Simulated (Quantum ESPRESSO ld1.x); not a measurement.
Results of a calculation; reference values are marked as such.
Q: Species: Fm57+. Configuration: [Kr] 4d7. Level of theory: Dirac Kohn-Sham, PBEsol, spin-unpolarised, spherical densities, point nucleus; open shells are shared between the two j in proportion to 2j + 1 (ld1.x of Quantum ESPRESSO 7.5). Some entries of the table are withheld. Estimate them.

orbital,occ.,eigenvalue (eV),<r^2> (bohr^2)
1s1/2,2,(1),0.0002040
2s1/2,2,-30604.4,0.002963
2p1/2,2,-29677.4,0.002002
2p3/2,4,-23820.9,0.003157
3s1/2,2,-10151.3,0.01895
3p1/2,2,(2),(3)
3p3/2,4,(4),(5)
3d3/2,4,(6),0.01668
3d5/2,6,(7),0.01814
4s1/2,2,-4613.57,0.07687
4p1/2,2,(8),(9)
4p3/2,4,(10),(11)
4d3/2,2.8,-3698.39,0.08537
4d5/2,4.2,-3609.18,0.09011

A: 
(1) 1s1/2 eigenvalue (eV): -145636
(2) 3p1/2 eigenvalue (eV): -9742.74
(3) 3p1/2 <r^2> (bohr^2): 0.01686
(4) 3p3/2 eigenvalue (eV): -8333.05
(5) 3p3/2 <r^2> (bohr^2): 0.02254
(6) 3d3/2 eigenvalue (eV): -7729.57
(7) 3d5/2 eigenvalue (eV): -7457.50
(8) 4p1/2 eigenvalue (eV): -4429.70
(9) 4p1/2 <r^2> (bohr^2): 0.07465
(10) 4p3/2 eigenvalue (eV): -3969.33
(11) 4p3/2 <r^2> (bohr^2): 0.09256

The calculation behind this took 0.68 s of wall time on one thread (processor not recorded).
